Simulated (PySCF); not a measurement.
## Unknowns

- structure optimised with GFN2-xTB
- shielding tensors at PBE0/pcSseg-1 (GIAO)
- program: PySCF 2.14.0 with density-fitted response routines
- one conformer, non-relativistic Hamiltonian, no solvent model, fast rotation and ring inversion assumed for equivalent nuclei

Chemical shifts δ = σref − σ; ¹H and ¹³C vs TMS, all at this level. Splittings of carbon signals by F and P are missing where no couplings were computed. Where no couplings were computed, multiplicities follow the n + 1 count of equivalent neighbours, and m marks all less simple cases (inequivalent or close neighbours, rings, F or P nearby). Acid and N–H amide carbonyl carbons lie up to 10 ppm further downfield in solution (hydrogen bonding). Shifts are as computed. Against solution values, carbons near 30 ppm lie about +3 ppm off and those near 130 ppm about +5 ppm. Of 1309 compounds with measured shifts, 239 miss one by over three times the rms of a fit or turn the order of signals round; such compounds aren't used in these exercises. OH and NH positions are gas-phase values without hydrogen bonding to other molecules.

**Question.** C6H9FO2. ¹H NMR (400 MHz, computed): δ 5.23 (m, 1H), 3.73 (m, 1H), 3.45 (s, 3H), 3.28 (m, 1H), 3.03 (m, 1H), 2.13 (m, 1H), 1.64 (m, 1H). ¹³C{¹H} NMR (computed): δ 97.7 (CH), 83.9 (CH), 59.4 (CH3), 55.0 (CH), 54.2 (CH), 32.5 (CH2). Give a structure.

**Answer.** `InChI=1S/C6H9FO2/c1-8-4-2-3(7)5-6(4)9-5/h3-6H,2H2,1H3/t3-,4-,5-,6+/m1/s1`. Rings plus π bonds: 2 (2 rings in the answer). 6 carbon signals for 6 carbons: no two carbons are equivalent. Carbon types of the structure: 4 × CH, 1 × CH2, 1 × CH3, which accounts for all hydrogens. δC 97.7: sp3 CH bonded to F; pulled downfield by the heteroatom. δC 83.9: sp3 CH bonded to O; pulled downfield by the heteroatom. δH 5.23: hydrogen on an sp3 CH bonded to F; its carbon carries F, an electronegative neighbour. δH 3.45: hydrogen on a methyl carbon bonded to O; its carbon carries O, hence the downfield position.

This is the structure that produced the data.

**Question.** C4H12O2Si3. ¹H NMR (400 MHz, computed): δ 8.06 (s, 1H), 6.07 (br s, 1H), 5.66 (br s, 1H), 4.73 (d, 2H), 3.99 (d, 6H), -0.27 (m, 1H). ¹³C{¹H} NMR (computed): δ 165.9, 162.8, 123.0, -17.4. Identify the compound.

**Answer.** `C=C(OC=O)[SiH2]C([SiH3])[SiH3]`. The formula gives 2 degrees of unsaturation (no ring in the answer). 4 carbon signals for 4 carbons: no two carbons are equivalent. Carbon types of the structure: 1 × C, 2 × CH, 1 × CH2, leaving 8 H on heteroatoms. δC 165.9: ester carbonyl carbon; lone-pair donation from the attached heteroatom keeps it upfield of a ketone carbonyl. δC 162.8: alkene carbon bearing oxygen; an sp2 carbon further deshielded by the attached heteroatom. δC 123.0: β carbon of an enol-ether or enamine type C=C. δH 6.07, 5.66: hydrogen on a β carbon of an enol-ether or enamine type C=C; attached to an sp2 carbon and in the plane of the double bond.

This is the structure that produced the data.

**Question.** C4H12O2Si3. ¹H NMR (400 MHz, computed): δ 6.10 (br s, 1H), 4.28 (d, 3H), 4.05 (d, 3H), 3.88 (m, 1H), 1.53 (m, 1H), 0.85 (m, 1H), 0.21 (m, 1H), -0.04 (m, 1H). ¹³C{¹H} NMR (computed): δ 182.8 (C), 13.9 (CH), 1.1 (CH2), -7.7 (CH). Identify the compound.

**Answer.** `O=C(O)[C@@H]([SiH3])[Si@@H]1C[C@@H]1[SiH3]`. The formula gives 2 degrees of unsaturation (1 ring in the answer). 4 carbon signals for 4 carbons: no two carbons are equivalent. Carbon types of the structure: 1 × C, 2 × CH, 1 × CH2, leaving 8 H on heteroatoms. δC 182.8: carboxylic acid carbon; lone-pair donation from the attached heteroatom keeps it upfield of a ketone carbonyl. δC 1.1, -7.7: three-membered-ring carbon; carbons of three-membered rings are unusually shielded. δH 6.10: hydrogen on an acid hydroxyl oxygen; exchangeable; this is the value without hydrogen bonding to other molecules. δH 0.85, 0.21, -0.04: hydrogen on a three-membered-ring carbon; cyclopropane-type protons are shielded by the ring.

This is the structure that produced the data.

Time and hardware: 3 timed runs behind this (PBE0/pcSseg-1 NMR shielding; inputs of 18 to 21 atoms) needed 31 s to 1.7 min of wall time each, on one thread of Arm Neoverse N1 or Arm Neoverse V1. The hosts were shared with other jobs.
